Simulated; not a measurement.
Isolated molecules relaxed with PBE0-D4/def2-TZVP; ΔE leaves out vibrations. CCSD(T)/CBS is the MP2 limit (def2-TZVPP, def2-QZVPP) plus CCSD(T) − MP2 in def2-TZVPP, frozen cores. This one scheme is used for every species. Scalar relativity is left out up to krypton. One conformer a species, not always the lowest.

`O[CH](Cl)[Zn][F]` + BH₃ → `B[CH](Cl)[Zn][F]` + H₂O  (formal exchange of groups at a C–O bond)

| species | CCSD/CBS(def2) energy (Eh) |
| --- | --- |
| `O[CH](Cl)[Zn][F]` | -2452.34724 |
| BH₃ | -26.54949 |
| `B[CH](Cl)[Zn][F]` | -2402.57901 |
| H₂O | -76.37179 |

Q: Work out ΔE.

A: ΔE = (-2402.57901) + (-76.37179) − (-2452.34724) − (-26.54949) = -0.05407 Eh = -142.0 kJ/mol. CCSD(T)/CBS gives -145.8 kJ/mol.

Largest T1 diagnostic among the species: 0.016.

In def2-TZVPP, CCSD(T) changes the Hartree–Fock value by −32.0 kJ/mol (the triples alone add −3.8 kJ/mol) and MP2 by −40.0 kJ/mol. The D4 term adds −3.7 kJ/mol with B3LYP and −2.0 kJ/mol with PBE0; it sums over pairs of atoms, weighted by their polarisabilities, and B3LYP, whose exchange is more repulsive, gets the larger term.

B3LYP here is the variant with VWN-RPA as its local correlation; programs differ in this.

Wall times of runs on species here (3 to 8 atoms): CCSD(T)/def2-TZVPP single point (2 runs), 0.3 to 0.85 s each on 2 threads; PBE0-D4/def2-TZVP relaxation (4 runs), 0.8 to 38 s each on 2 to 4 threads. They ran on Arm Neoverse V2 or Intel Xeon Platinum 8488C (where recorded). Some hosts were shared, and the program was a development build.
